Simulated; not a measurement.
Reaction (substitution at a C–Te bond): `C[Te]CO` + `C#CC(=O)O` → `C#CC(=O)OC` + `OC[TeH]`

Computed with an electronic-structure code on PBE0-D4/def2-TZVP structures; ΔE is electronic, products minus reactants. CCSD(T)/CBS adds triple-zeta CCSD(T) − MP2 to the extrapolated MP2 energy (def2 sets, frozen cores). Functionals use def2-TZVPP. Elements past krypton have def2 core potentials. For Te outer-core shells are correlated without core-valence functions, which leaves a few kJ/mol of doubt a bond. Each species was taken in one conformer, which may not be the lowest.

CCSD(T)/CBS gives +56.1 kJ/mol.

(1) Another level gave +51.6 kJ/mol. Which?
A. revPBE/def2-TZVPP
B. CAM-B3LYP/def2-TZVPP
C. ωB97X-V/def2-TZVPP
D. HF/def2-TZVPP

Largest T1 diagnostic among the species: 0.016.

Results:

(1) A. revPBE 51.6, ωB97X-V 46.7, CAM-B3LYP 41.9, HF/def2-TZVPP 37.3 kJ/mol.

Leaving LDA and LC-ωPBE aside and taking each functional with its dispersion term where it has one, the values, not all of them listed here, spread over 9.6 kJ/mol, from CAM-B3LYP-D4 to PBE-QIDH. LDA lies −6.4 kJ/mol from PBE without D4. At CCSD(T), def2-SVP lies −21.7 kJ/mol from the extrapolated value and def2-TZVPP −5.1 kJ/mol.

CCSD(T)/CBS has its own doubt, a few kJ/mol and more with outer-core shells, so smaller differences from it don't rank the levels.

Wall-clock times of runs on species here (7 to 10 atoms): PBE0-D4/def2-TZVPP single point (4 runs), 1.3 to 2.3 s each; PBE0-D4/def2-TZVP vibrational analysis (4 runs), 58 s to 1.7 min each. They ran on 2 to 4 threads of various Arm Neoverse and Intel Xeon processors (where recorded). Some hosts were shared, and the program was a development build.
